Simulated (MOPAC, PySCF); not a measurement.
[Mo(CH3)6], neutral singlet in the gas phase. 

Z-matrix (Å, degrees):
```
Mo
C 1 2.1223
H 2 1.1068 1 118.80
H 2 1.1112 3 109.36 1 127.02
H 2 1.1167 3 108.97 4 118.15
C 1 2.1224 2 97.14 3 -77.12
H 6 1.1068 1 118.78 2 -175.13
H 6 1.1111 7 109.37 1 127.05
H 6 1.1167 7 108.97 8 118.16
C 1 2.1224 2 97.14 3 -175.25
H 10 1.1068 1 118.81 2 -77.12
H 10 1.1112 11 109.37 1 127.01
H 10 1.1167 11 108.97 12 118.16
C 1 2.1959 2 127.47 3 107.30
H 14 1.1049 1 117.12 2 -99.59
H 14 1.1103 15 109.35 1 125.09
H 14 1.1130 15 109.06 16 118.58
C 1 2.1959 2 75.73 3 49.84
H 18 1.1048 1 117.12 2 172.43
H 18 1.1104 19 109.35 15 97.81
H 18 1.1130 19 109.05 20 118.58
C 1 2.1960 2 135.19 3 -0.23
H 22 1.1049 1 117.12 2 86.68
H 22 1.1103 23 109.34 19 97.87
H 22 1.1130 23 109.05 24 118.57
```
Charge 0, multiplicity 1.

All levels are single points at this geometry (BP86-D3(BJ)/def2-SVP); Pople sets use spherical d functions. Orbital energies aren't observables, and empty levels follow the basis.

B3LYP/LANL2DZ in PySCF gives gap (eV) = 4.37.

Task: Estimate the gap (eV) from each of these levels: B3LYP-D3(BJ)/def2-TZVP in PySCF; PBE-D3(BJ)/def2-TZVP in PySCF; TPSSh-D3(BJ)/def2-TZVP in PySCF; B3LYP/6-311+G** (LANL2DZ on Mo) in PySCF; B3LYP/6-31G* (LANL2DZ on Mo) in PySCF; BP86/6-31G* (LANL2DZ on Mo) in PySCF; PBE/6-31G* (LANL2DZ on Mo) in PySCF; SVWN5/6-31G* (LANL2DZ on Mo) in PySCF; HF/6-31G* (LANL2DZ on Mo) in PySCF; AM1 in MOPAC; PM6 in MOPAC; PM7 in MOPAC.

Result: 
| level | gap (eV) |
|---|---|
| B3LYP-D3(BJ)/def2-TZVP in PySCF | 4.43 |
| PBE-D3(BJ)/def2-TZVP in PySCF | 2.81 |
| TPSSh-D3(BJ)/def2-TZVP in PySCF | 3.76 |
| B3LYP/6-311+G** (LANL2DZ on Mo) in PySCF | 4.32 |
| B3LYP/6-31G* (LANL2DZ on Mo) in PySCF | 4.36 |
| BP86/6-31G* (LANL2DZ on Mo) in PySCF | 2.75 |
| PBE/6-31G* (LANL2DZ on Mo) in PySCF | 2.76 |
| SVWN5/6-31G* (LANL2DZ on Mo) in PySCF | 2.69 |
| HF/6-31G* (LANL2DZ on Mo) in PySCF | 10.98 |
| AM1 in MOPAC | 9.90 |
| PM6 in MOPAC | 10.31 |
| PM7 in MOPAC | 10.38 |
